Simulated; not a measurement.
All-electron atom: Rn3+ in [Hg] 6p3. Calculated with a radial shooting solver on a logarithmic mesh with Libxc functionals: Dirac Kohn-Sham, BLYP, spin-unpolarised, spherical densities, finite nucleus; open shells fill j = l - 1/2 first; Fermi nuclear charge, rms radius 5.6915 fm.

Normalised radial functions P(r) = r R(r) (large component), r in bohr:

| r | 5p1/2 | 5p3/2 | 5d3/2 |
|---|---|---|---|
| 0.001062 | 0.0174 | 0.0024 | 0.0000 |
| 0.001428 | 0.0234 | 0.0042 | 0.0001 |
| 0.00192 | 0.0316 | 0.0072 | 0.0002 |
| 0.002602 | 0.0437 | 0.0125 | 0.0004 |
| 0.003498 | 0.0604 | 0.0210 | 0.0007 |
| 0.004703 | 0.0841 | 0.0350 | 0.0014 |
| 0.006374 | 0.1182 | 0.0578 | 0.0030 |
| 0.00857 | 0.1632 | 0.0918 | 0.0061 |
| 0.01152 | 0.2204 | 0.1408 | 0.0123 |
| 0.01562 | 0.2875 | 0.2071 | 0.0251 |
| 0.02099 | 0.3467 | 0.2801 | 0.0489 |
| 0.02823 | 0.3700 | 0.3394 | 0.0913 |
| 0.03825 | 0.3089 | 0.3415 | 0.1625 |
| 0.05143 | 0.1232 | 0.2303 | 0.2596 |
| 0.06915 | -0.1759 | -0.0195 | 0.3627 |
| 0.09371 | -0.4635 | -0.3402 | 0.4104 |
| 0.126 | -0.4736 | -0.4890 | 0.3038 |
| 0.1694 | -0.0544 | -0.2367 | -0.0077 |
| 0.2296 | 0.5657 | 0.3591 | -0.4194 |
| 0.3087 | 0.7101 | 0.7111 | -0.5929 |
| 0.415 | 0.0488 | 0.3145 | -0.2784 |
| 0.5624 | -0.9349 | -0.6277 | 0.4243 |
| 0.7562 | -1.3286 | -1.2328 | 1.0004 |
| 1.017 | -0.9814 | -1.0923 | 1.0920 |
| 1.378 | -0.4168 | -0.5555 | 0.7565 |
| 1.852 | -0.1042 | -0.1703 | 0.3560 |
| 2.491 | -0.0136 | -0.0286 | 0.1086 |
| 3.375 | -0.0007 | -0.0021 | 0.0183 |
| 4.538 | 0.0000 | -0.0001 | 0.0016 |
| 6.101 | 0.0000 | 0.0000 | 0.0001 |

5p1/2: eigenvalue -181.90 eV, 3 radial nodes at r = 0.0587, 0.174, 0.421 bohr, <r> = 0.811 bohr, 90 % of the charge inside 1.16 bohr. 5p3/2: eigenvalue -149.10 eV, 3 radial nodes at r = 0.0678, 0.193, 0.462 bohr, <r> = 0.895 bohr, 90 % of the charge inside 1.28 bohr. 5d3/2: eigenvalue -78.689 eV, 2 radial nodes at r = 0.168, 0.473 bohr, <r> = 1.05 bohr, 90 % of the charge inside 1.55 bohr.

The run behind this took 0.16 s on one thread (processor not recorded).
